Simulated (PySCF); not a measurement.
Several species in one continuum solvent.

Level: wB97X-D/pcSseg-2 in PySCF, non-relativistic, each on one gas-phase PBE0-D3(BJ)/def2-TZVP geometry that isn't relaxed in the solvent. The solvent is an IEF-PCM continuum (cavity from Bondi-type radii × 1.2). Specific hydrogen bonds and non-electrostatic terms are outside this model. Spin–orbit coupling is left out although an atom past zinc is present.

Question: Order them by E(solvent) − E(gas) in chloroform (ε = 4.711), most negative first (kcal/mol).
A. `[O:1]=[C:2]([F:3])[CH:4]1[CH2:5][CH2:6]1` with O1–C2–C4–C5 33°
B. `[Na][K]` (sodium potassium)
C. `[PH2:1][PH:2][PH2:3]` with H–P1–P2–P3 86° and 178°, P1–P2–P3–H -88° and 180°
D. `N#CCC(F)(F)F` (CF3CH2CN)
E. lithium amide, `[Li][NH2]`
F. `[O]=[Mn](=[O])(=[O])[O-]`
G. `[Cu][Br]`
H. `N=S=O` (thionylimide)

Answer: F (-44.2), G (-14.2), E (-10.2), D (-5.3), H (-4.1), A (-3.5), B (-2.9), C (-2.3).

```json
{"SMILES": "[O]=[Mn](=[O])(=[O])[O-]", "charge": "-1", "ΔE (kcal/mol)": "-44.2", "polarisation term (kcal/mol)": "-44.2", "HOMO shift (eV)": "-3.89", "dipole gas (D)": "–", "dipole solvent (D)": "–", "atoms": "5"}
{"SMILES": "[Cu][Br]", "charge": "0", "ΔE (kcal/mol)": "-14.2", "polarisation term (kcal/mol)": "-17.4", "HOMO shift (eV)": "+0.15", "dipole gas (D)": "5.26", "dipole solvent (D)": "7.01", "atoms": "2"}
{"SMILES": "[Li][NH2]", "charge": "0", "ΔE (kcal/mol)": "-10.2", "polarisation term (kcal/mol)": "-10.8", "HOMO shift (eV)": "-0.66", "dipole gas (D)": "4.75", "dipole solvent (D)": "5.21", "atoms": "4"}
{"SMILES": "N#CCC(F)(F)F", "charge": "0", "ΔE (kcal/mol)": "-5.3", "polarisation term (kcal/mol)": "-6.2", "HOMO shift (eV)": "+0.05", "dipole gas (D)": "3.34", "dipole solvent (D)": "4.09", "atoms": "9"}
{"SMILES": "N=S=O", "charge": "0", "ΔE (kcal/mol)": "-4.1", "polarisation term (kcal/mol)": "-4.5", "HOMO shift (eV)": "+0.07", "dipole gas (D)": "0.87", "dipole solvent (D)": "1.11", "atoms": "4"}
{"SMILES": "O=C(F)C1CC1", "charge": "0", "ΔE (kcal/mol)": "-3.5", "polarisation term (kcal/mol)": "-4.0", "HOMO shift (eV)": "+0.08", "dipole gas (D)": "3.43", "dipole solvent (D)": "4.04", "atoms": "11"}
{"SMILES": "[Na][K]", "charge": "0", "ΔE (kcal/mol)": "-2.9", "polarisation term (kcal/mol)": "-3.8", "HOMO shift (eV)": "-0.06", "dipole gas (D)": "3.49", "dipole solvent (D)": "5.84", "atoms": "2"}
{"SMILES": "PPP", "charge": "0", "ΔE (kcal/mol)": "-2.3", "polarisation term (kcal/mol)": "-2.5", "HOMO shift (eV)": "+0.09", "dipole gas (D)": "0.74", "dipole solvent (D)": "0.96", "atoms": "8"}
```

The ion comes first with 44.2 kcal/mol, the neutral species gain 14.2 at most. Over the 7 neutral species the correlation coefficient of ΔE with the squared gas-phase dipole is -0.88. The polarisation term is half the interaction of the solute with the induced surface charges. No dipole is given for ions, as it depends on the origin.

The pairwise dispersion term of wB97X-D wasn't added to the energies; at a given geometry it leaves orbitals and properties as they are.
The closed-shell solution of the metal species wasn't tested for stability.

Cost: 16 timed runs behind this (wB97X-D/pcSseg-2 NMR shielding; inputs of 2 to 11 atoms) needed 2.5 to 67 s of wall time each (median 18 s), on 1 to 2 threads of various Arm Neoverse and Intel Xeon processors. The hosts were shared, so the times are rough.
